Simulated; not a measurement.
trans-Si(OMe2)2Cl4 (C₄H₁₂Cl₄O₂Si). The state is a singlet with charge 0. Geometry r2SCAN-D4/def2-SVP; atoms count from 1.

```xyz
23

Si    0.075    0.029   -0.006
O    -0.269    1.284    1.483
C    -1.085    0.939    2.618
C    -0.066    2.705    1.360
H    -1.099   -0.151    2.693
H    -2.103    1.330    2.472
H    -0.618    1.378    3.513
H    -1.026    3.197    1.145
H     0.359    3.067    2.308
H     0.640    2.867    0.541
O     0.466   -1.207   -1.498
C    -0.519   -1.578   -2.481
C     1.601   -2.094   -1.493
H    -1.289   -0.801   -2.482
H    -0.955   -2.553   -2.215
H    -0.019   -1.622   -3.459
H     1.283   -3.097   -1.172
H     2.015   -2.117   -2.512
H     2.335   -1.684   -0.794
Cl   -0.643    1.493   -1.447
Cl    0.775   -1.441    1.436
Cl   -1.943   -0.775    0.168
Cl    2.086    0.830   -0.179
```

Single mean-field runs in def2-TZVP are fitted with def2-universal-jkfit.

Estimate the Mulliken populations from the PBE0/def2-TZVP orbitals of the program.


```csv
atom,charge (e)
Si1,0.53
O2,-0.12
C3,-0.25
C4,-0.25
H5,0.18
H6,0.15
H7,0.14
H8,0.15
H9,0.14
H10,0.18
O11,-0.12
C12,-0.25
C13,-0.25
H14,0.18
H15,0.15
H16,0.14
H17,0.15
H18,0.14
H19,0.18
Cl20,-0.29
Cl21,-0.29
Cl22,-0.29
Cl23,-0.29
```
Mulliken values depend strongly on the basis.

And the Mayer bond orders between heavy atoms (over 0.3)?

Si1–O2 0.61 (1.98 Å); Si1–O11 0.61 (1.98 Å); Si1–Cl20 0.99 (2.18 Å); Si1–Cl21 0.99 (2.18 Å); Si1–Cl22 0.99 (2.18 Å); Si1–Cl23 0.99 (2.17 Å); O2–C3 0.88 (1.44 Å); O2–C4 0.88 (1.44 Å); O11–C12 0.88 (1.44 Å); O11–C13 0.88 (1.44 Å).
